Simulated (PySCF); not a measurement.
# Ions at one geometry of [Hf(ox)]2+

PySCF 2.14.0, RKS PBE0, Hf def2-SVP with ECP60, O def2-SVP, C def2-SVP; non-relativistic Hamiltonian with scalar-relativistic core potentials where named; density fitting; no spin-orbit coupling; singlets restricted, open shells unrestricted. The geometry is relaxed for charge +2, singlet, vacuum:

```xyz
7

Hf    0.0000    0.0000   -0.7337
O     1.2133    0.0000    0.6448
O    -1.2133    0.0000    0.6448
C     0.7826    0.0000    2.0606
C    -0.7826    0.0000    2.0606
O     1.5039    0.0000    2.9574
O    -1.5039    0.0000    2.9574
```

Energies count from the relaxed state; an electron taken off or put on is at rest in vacuum. Charges and spins are Mulliken's.

```json
{"state": "charge +2, singlet, vacuum", "energy (eV)": "0.00", "spin squared": "0.00", "charge on Hf1 (e)": "1.85", "spin on Hf1 (e)": "0.00", "dipole about the centre of mass (D)": "5.91"}
{"state": "charge +3, doublet, vacuum", "energy (eV)": "21.33", "spin squared": "0.76", "charge on Hf1 (e)": "2.14", "spin on Hf1 (e)": "0.04", "dipole about the centre of mass (D)": "0.77"}
```

What does the state charge +1, doublet, vacuum give?

energy (eV) -13.41, spin squared 0.75, charge on Hf1 (e) 1.20, spin on Hf1 (e) 1.07, dipole about the centre of mass (D) 5.68.

With an electron taken off (doublet) the charges change, summed by element, by Hf +0.29 e, O +0.51 e, C +0.21 e. The vertical ionisation energy is 21.33 eV, against −ε(HOMO) = 19.10 eV of the relaxed state. The level lies 2.2 eV too high, as is usual for semilocal functionals and global hybrids, which keep a self-interaction error.

With an electron put on (doublet) the charges change, summed by element, by Hf -0.65 e, O -0.32 e, C -0.03 e. The vertical electron affinity is 13.41 eV, against −ε(LUMO) = 15.21 eV of the relaxed state.

Open shells may have lower solutions than those found.

Time and hardware: 4 timed runs behind this (inputs of 7 atoms) took 3.9 to 35 s of wall time each, on 2 threads of Arm Neoverse V2. The hosts were shared with other jobs, which can slow a run.
